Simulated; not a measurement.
Reactions of C₂H₇NO, SMILES `CNCO`.

Isolated molecules relaxed with PBE0-D4/def2-TZVP; ΔE leaves out vibrations. CCSD(T)/CBS is the MP2 limit (def2-TZVPP, def2-QZVPP) plus CCSD(T) − MP2 in def2-TZVPP, frozen cores. This one scheme is used for every species, atoms too. DFT in def2-TZVPP. Open shells (•) are unrestricted, without spin–orbit coupling. Spin–orbit coupling would lower the free atoms: a little for C, O. def2 core potentials past Kr. Bonds to Se, Te are less sure, by a few kJ/mol each and by 10 to 20 or more in all where they break to atoms, as the def2 sets lack core-valence functions. Scalar relativity is left out up to krypton. Each species was taken in one conformer, which may not be the lowest.

```tsv
reaction	HF/CBS(def2) (eV)	PBE-D4 (eV)	ωB97M-V (eV)	B2PLYP (eV)
`CNCO` + `NBF` → `OCNBF` + CH₃NH₂	0.14	0.16	0.16	0.15
`CNCO` → 2 C• + 7 H• + N• + O•	29.76	43.22	42.37	41.82
`CNCO` + `SS` → `CNCSS` + H₂O	-0.18	-0.56	-0.45	-0.44
`CNCO` + H₂Se → `OC[SeH]` + CH₃NH₂	0.14	0.00	0.07	0.04
`CNCO` + H₂Te → `CNC[TeH]` + H₂O	-0.02	-0.25	-0.19	-0.22
`CNCO` → `[CH2]O`• + `C[NH]`•	2.45	3.75	3.85	3.67
```

(1) Give the CCSD(T)/CBS values in the same order. (An estimate is asked.)

Largest T1 diagnostic: 0.016, for `[CH2]O`•.

Results:

(1) The calculation gave: 0.15, 42.24, -0.54, 0.04, -0.35, 3.92 eV.

Wall-clock times of runs on species here (3 to 12 atoms): PBE0-D4/def2-TZVPP single point (13 runs), 0.2 to 4 s each; PBE0-D4/def2-TZVP vibrational analysis (11 runs), 0.8 s to 2.4 min each. They ran on 2 to 4 threads of various AMD EPYC and Arm Neoverse processors (where recorded). Some hosts were shared with other jobs. The program was a development build.
